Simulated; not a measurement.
`CC(=S)[SiH](F)Cl` + `C[SeH]` → `C[Se][SiH](F)Cl` + `CC=S` at 500 K and 1 bar (ligand exchange at the Si–C bond).

Gas-phase electronic energies from the program, PBE0-D4/def2-TZVP geometries. CBS: MP2 limit from def2 TZ/QZ plus the TZ coupled-cluster correction, frozen cores. For Se outer-core shells are correlated without core-valence functions, which leaves a few kJ/mol of doubt a bond. Scalar relativity is left out up to krypton. Each species was taken in one conformer, which may not be the lowest.

```csv
species,CCSD(T)/CBS energy (Eh),H − E (kJ/mol),S (J/(mol·K))
`CC(=S)[SiH](F)Cl`,-1325.04179,203.5,454.6
`C[SeH]`,-2441.15625,142.1,299.3
`C[Se][SiH](F)Cl`,-3289.96087,184.1,443.1
`CC=S`,-476.26007,167.9,307.9
```

H − E and S are ideal-gas, rigid-rotor, harmonic terms from PBE0-D4/def2-TZVP, for one conformer and one mirror image of each species. 1 Eh = 2625.50 kJ/mol, R = 8.31446 J/(mol·K).

Question: By hand: ΔE, ΔH, ΔS and ΔG.

Answer: ΔE = (-3289.96087) + (-476.26007) − (-1325.04179) − (-2441.15625) = -0.02290 Eh = -60.1 kJ/mol. Δ(H − E) = 184.1 + 167.9 − 203.5 − 142.1 = 6.4, so ΔH = -53.7 kJ/mol. ΔS = 443.1 + 307.9 − 454.6 − 299.3 = -2.9 J/(mol·K). ΔG = -53.7 − 500 × (-2.9)/1000 = -52.2 kJ/mol.

Question: By hand: the equilibrium constant, and the temperature at which ΔG would vanish if ΔH and ΔS stayed fixed.

Answer: log₁₀ K = −ΔG/(RT ln 10) = 5.5. ΔG = 0 at ΔH/ΔS = 18517 K, far beyond where these terms or the molecules hold.

The number of gas molecules stays the same, so ΔS is small and ΔH decides. A doubt of 5 kJ/mol in ΔE shifts log₁₀ K by 0.5 here. Other conformers and mirror images would add mixing entropy, several J/(mol·K) or more a flexible species. Modes under 60 cm⁻¹, often nearly free rotors, make the harmonic entropy too high. These are equilibria of isolated gas molecules and say nothing of rates. Largest T1 diagnostic: 0.016 (customary marks: 0.02 for closed shells, 0.045 for open ones).

Wall times of runs on species here (6 to 10 atoms): PBE0-D4/def2-TZVP relaxation (4 runs), 6 s to 4.2 min each; PBE0-D4/def2-TZVP vibrational analysis (4 runs), 28 s to 8 min each. They ran on 2 to 4 threads of Arm Neoverse V1 (where recorded). Some hosts were shared, so the times are rough. The program was a development build.
